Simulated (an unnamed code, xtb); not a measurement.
One start relaxed at several levels (xtb for GFN2-xTB, else the unnamed code in def2-TZVP; the unnamed code runs restricted): F2H2OSi2, drawn as O=[Si](F)[SiH2]F.

```xyz
7

F      0.1042    -0.0967     2.1867
O     -1.2377     1.9291    -0.8040
F      1.1238     1.0938    -2.0274
Si    -0.0766     0.9322    -0.8543
Si     0.0280    -0.7353     0.6280
H      1.2282    -1.5447     0.3698
H     -1.1700    -1.5784     0.5012
```
Charge 0, spin multiplicity 1.

Bonds are judged by distance (1.2 times the sum of covalent radii, 1.32 for bridging hydrogen, 1.5 where pieces are held stiffly; atoms across a flat four-ring of two O, N, S or halogen bridges, and doubly bridged s-block atoms, are not joined).

| level | first stationary point | lowering from it (kcal/mol) | final structure | point group | F–Si bonds (Å) | O–Si bonds (Å) | Si–Si bonds (Å) | lowest mode (cm⁻¹) | rough cost (core-s, shared machine) |
|---|---|---|---|---|---|---|---|---|---|
| GFN2-xTB | very flat minimum (lowest mode 20 cm⁻¹; its symmetry is not resolved) | 0.0 | same bonds | Cs | 1.608 to 1.614 | 1.504 | 2.281 | 20 | - |
| PBE | minimum | 0.0 | same bonds | Cs | 1.610 to 1.611 | 1.529 | 2.363 | 39 | 200 |
| PBE0 | minimum | 0.0 | same bonds | Cs | ? | ? | ? | 38 | 300 |

Task: Estimate the withheld PBE0 entries.

Result: 
- PBE0, F–Si bonds (Å): 1.587 to 1.591
- PBE0, O–Si bonds (Å): 1.509
- PBE0, Si–Si bonds (Å): 2.351

PBE: Another start of this set ends 18.7 kcal/mol lower at this level (F[Si@H]1O[Si@@H]1F; C2).
PBE0: Another start of this set ends 22.6 kcal/mol lower at this level (F[Si]1(F)O[SiH2]1; Cs).
